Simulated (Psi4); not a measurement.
The Psi4 input:
```
memory 2 GB

molecule mol {
0 2
  C    -0.011048    1.152992    0.292681
  C     0.006069   -1.071617    0.362843
  C     0.777923    0.051757   -0.247030
  C    -0.775309    0.039481   -0.257303
  H    -0.016569    2.162854   -0.079261
  H    -0.000459   -1.149501    1.442906
  H     0.016990   -2.032726   -0.139902
  H     1.484404    0.003521   -1.055676
  H    -1.470182   -0.019829   -1.075216
}

set basis sto-3g
set reference uhf
set freeze_core true
set mp2_type conv
set scf_type pk
set puream true
set d_convergence 1e-8

energy('mp2')
print_variables()
```

Task: What MP2 correlation energy does Psi4 with MP2/STO-3G give?

Result: -0.2033 Eh

Task: Give the SCF-reference <S^2> at the level MP2/STO-3G.

Result: 0.755

Task: What total energy does MP2/STO-3G give?

Result: -4151.2031 eV

Task: Give the number of basis functions at the level MP2/STO-3G.

Result: 25

Task: What is the computed nuclear repulsion energy (MP2/STO-3G)?

Result: 108.8980 Eh

These values belong to the state on which the SCF converged, which isn't shown to be the lowest.
